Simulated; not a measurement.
Isolated molecules relaxed with PBE0-D4/def2-TZVP; ΔE leaves out vibrations. CCSD(T)/CBS is the MP2 limit (def2-TZVPP, def2-QZVPP) plus CCSD(T) − MP2 in def2-TZVPP, frozen cores. DFT in def2-TZVPP. For Br outer-core shells are correlated without core-valence functions, which leaves a few kJ/mol of doubt a bond. Scalar relativity is left out up to krypton. Each species was taken in one conformer, which may not be the lowest.

`[SiH3]NC[SiH2]Cl` + `[OH][Al]([Cl])[Br]` → `[SiH3][O][Al]([Cl])[Br]` + `NC[SiH2]Cl`  (ligand exchange at the Si–N bond)

CCSD(T)/CBS gives -15.4 kcal/mol.

Question: Another level gave -17.1 kcal/mol. Which?
A. LDA (SPW92)/def2-TZVPP
B. revPBE/def2-TZVPP
C. CAM-B3LYP-D4/def2-TZVPP
D. BHLYP-D4/def2-TZVPP

Answer: D. BHLYP-D4 -17.1, LDA (SPW92) -12.1, CAM-B3LYP-D4 -15.8, revPBE -13.3 kcal/mol.

Largest T1 diagnostic among the species: 0.010.

Leaving LDA and LC-ωPBE aside and taking each functional with its dispersion term where it has one, the values, not all of them listed here, spread over 5.0 kcal/mol, from BHLYP-D4 to revPBE-D4. LDA lies +0.9 kcal/mol from PBE without D4. From PBE to PBE0 (25 % exact exchange), in def2-TZVPP and without D4, ΔE moves by −1.3 kcal/mol.

CCSD(T)/CBS has its own doubt, a few kJ/mol and more with outer-core shells, so smaller differences from it don't rank the levels.

Wall times of runs on species here (5 to 13 atoms): revPBE-D4/def2-TZVPP single point (4 runs), 0.85 to 3.7 s each; PBE0-D4/def2-TZVP vibrational analysis (4 runs), 59 s to 4.1 min each. They ran on 2 to 4 threads of various AMD EPYC, Arm Neoverse and Intel Xeon processors (where recorded). Some hosts were shared with other jobs. The program was a development build.
